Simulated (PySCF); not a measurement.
# Frontier orbitals and the lowest excitations

Compound: trans-Zr(NCMe)2F4, C4H6F4N2Zr (singlet state).
Geometry (PBE0-D3(BJ)/def2-SVP, Å), atoms numbered from 1 in this order:
```
atom  x, y, z in Å
Zr1    0.0985   -0.0439    0.0035
N2     0.0586   -0.0186    2.3865
C3     0.0113   -0.0002    3.5365
C4    -0.0478    0.0245    4.9814
H5     0.4557    0.9269    5.3566
H6     0.4572   -0.8633    5.3878
H7    -1.0960    0.0295    5.3121
N8     0.0476   -0.0082   -2.3801
C9    -0.0128    0.0094   -3.5294
C10   -0.0891    0.0303   -4.9736
H11   -0.7221   -0.7972   -5.3240
H12    0.9186   -0.0830   -5.3980
H13   -0.5177    0.9848   -5.3108
F14    1.9721   -0.0552    0.5173
F15   -1.7897   -0.0637    0.4637
F16    0.1102    1.8441   -0.4549
F17    0.1166   -1.9168   -0.5143
```

The calculation used TDDFT CAM-B3LYP/def2-SVPD, vertical, gas phase, core orbitals frozen in the response, def2 core potentials past Kr (PySCF). Spin–orbit coupling is left out.

Frontier orbitals with the atoms that hold most of them (Löwdin shares over 4%, at most four atoms):

| orbital | ε (eV) | atoms |
| --- | --- | --- |
| HOMO-3 | -11.28 | F16 25%, F15 24%, F14 22%, F17 21% |
| HOMO-2 | -11.23 | F15 23%, F14 21%, F16 21%, F17 20% |
| HOMO-1 | -11.23 | F17 25%, F14 22%, F16 19%, F15 19% |
| HOMO | -10.99 | F14 27%, F17 27%, F16 23%, F15 22% |
| LUMO | 0.28 | N2 26%, C3 23%, Zr1 21%, C4 8% |
| LUMO+1 | 0.28 | N8 26%, C9 23%, Zr1 21%, C10 8% |
| LUMO+2 | 0.54 | Zr1 21%, C4 19%, C10 16%, C3 6% |

Within 0.005 eV of a neighbour in this list lie HOMO-2/HOMO-1 and LUMO/LUMO+1.

Problem. The HOMO–LUMO gap is 11.27 eV. Where does the response calculation put the lowest singlet, and from which orbitals?

Solution. S1 is at 7.44 eV (f = 0.0004), 3.83 eV below the gap, made of HOMO-8→LUMO/LUMO+1 (≥26%), HOMO-2/HOMO-1→LUMO/LUMO+1 (≥24%). S1/S2 lie within about 0.01 eV of each other. Without the coupling terms of the response equations the lowest excitation would equal the gap.

Next come S2 at 7.44 eV (f 0.0002), HOMO-7→LUMO/LUMO+1 (≥26%), HOMO-2/HOMO-1→LUMO/LUMO+1 (≥24%); S3 at 7.91 eV (f 0.0001), HOMO→LUMO/LUMO+1 (≥76%), HOMO→LUMO+11 (11%); S4 at 7.91 eV (f 0.0006), HOMO→LUMO/LUMO+1 (≥79%), HOMO→LUMO+12 (8%); S5 at 7.93 eV (f 0.0045), HOMO-10→LUMO/LUMO+1 (≥16%), HOMO-7→LUMO/LUMO+1 (≥10%).

Orbitals of the list HOMO-3 to LUMO+2 that lie within 0.01 eV of each other are written together with a slash and their weights summed (≥ marks a lower bound); for degenerate orbitals outside that list single weights are arbitrary.

Run time: the TDDFT CAM-B3LYP/def2-SVPD run behind this (17 atoms in its input) took 3.5 min of wall time on one thread of Intel Xeon Platinum 8259CL, with a peak memory of 1.8 GiB. The host was shared with other jobs.
